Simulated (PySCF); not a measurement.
**ORD: `CB(C)C([SiH3])=C=C[SiH3]`, C5H13BSi2**

Geometry:
```csv
atom,x (Å),y (Å),z (Å)
C1,-1.312,-0.284,-2.439
B2,-1.515,0.507,-1.098
C3,-2.643,1.599,-0.970
C4,-0.592,0.242,0.150
Si5,-0.719,1.227,1.745
C6,0.313,-0.712,0.086
C7,1.237,-1.634,-0.003
Si8,2.944,-1.230,-0.650
H9,-2.277,-0.644,-2.832
H10,-0.600,-1.120,-2.396
H11,-0.946,0.436,-3.195
H12,-3.386,1.255,-0.226
H13,-3.180,1.810,-1.906
H14,-2.248,2.548,-0.568
H15,-0.492,2.681,1.477
H16,-2.083,1.082,2.339
H17,0.298,0.748,2.728
H18,0.991,-2.659,0.305
H19,3.977,-1.461,0.406
H20,2.972,0.201,-1.069
H21,3.276,-2.104,-1.816
```

Level of theory: TDDFT CAM-B3LYP/aug-cc-pVDZ circular dichroism and optical rotation, one conformer, gas phase in PySCF 2.14.0. Geometry: PBE0-D3(BJ)/def2-SVP.

No stereocentre is labelled: unless the shape is locked (an allene, a helicene, a hindered biaryl), the mirror image is equally populated and a measured rotation or CD is zero.

(1) What is the specific rotation at 633, 589.3, 546, 436, 405, 365, 355 nm?

(2) And for the mirror image at 589.3 nm?

(3) What is the molar rotation [Φ] = [α]·M/100 of the geometry above at 589.3 nm?

Results:

(1) [α] in deg dm⁻¹ (g/mL)⁻¹:
```tsv
λ (nm)	origin-invariant length gauge	modified velocity gauge	length gauge (centre of mass)	isotropic polarisability (au)
633	+39.3	+33.5	+39.5	144.1
589.3	+47.2	+40.3	+47.5	145.0
546	+58.0	+49.7	+58.4	146.1
436	+114.4	+99.2	+115.1	150.9
405	+148.2	+129.4	+149.1	153.2
365	+224.6	+198.0	+225.8	157.4
355	+254.5	+225.0	+255.7	158.7
```

(2) -47.2 deg dm⁻¹ (g/mL)⁻¹ (origin-invariant length gauge): the same size and the opposite sign.

(3) With M = 140.14 g/mol, +66.2 deg cm² dmol⁻¹ (origin-invariant length gauge).

The first excitation lies at 4.55 eV (272 nm) with R = +1.0 × 10⁻⁴⁰ esu² cm² (velocity form).

Timing: the PySCF run behind this (21 atoms in its input) took 5.1 min (wall time) on one thread of Arm Neoverse V1, with a peak memory of 1.6 GiB. The host was shared with other jobs.
